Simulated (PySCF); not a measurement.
Al2(mu-F)2(OH)4 (Al2F2H4O4), SMILES [OH][Al]([OH])[F].[OH][Al]([OH])[F] (of the two monomers; the molecule is their bridged dimer), neutral, multiplicity 1.

Coordinates come from a PBE0-D3(BJ)/def2-SVP optimisation. The isomer is the one that the SMILES or the coordinates give; other isomers of the formula were not compared. The values are those of a single conformer.

The numbers are results of M06-2X/def2-TZVP (PySCF), not measurements.

Symmetry labels are those of the subgroup C2h that the program uses (full group C2h).

Question: List the valence orbital energies around the gap with their symmetry. (An estimate is asked for; the answer gives what the named calculation found.)

Answer: 
| orbital | symmetry | energy (eV) |
|---|---|---|
| HOMO−7 | Ag | -11.70 |
| HOMO−6 | Bu | -11.64 |
| HOMO−5 | Ag | -11.62 |
| HOMO−4 | Bu | -11.51 |
| HOMO−3 | Au | -11.39 |
| HOMO−2 | Bg | -11.23 |
| HOMO−1 | Au | -10.94 |
| HOMO | Bg | -10.87 |
| LUMO | Ag | 0.20 |
| LUMO+1 | Bu | 1.06 |
| LUMO+2 | Bu | 1.68 |
| LUMO+3 | Au | 1.87 |
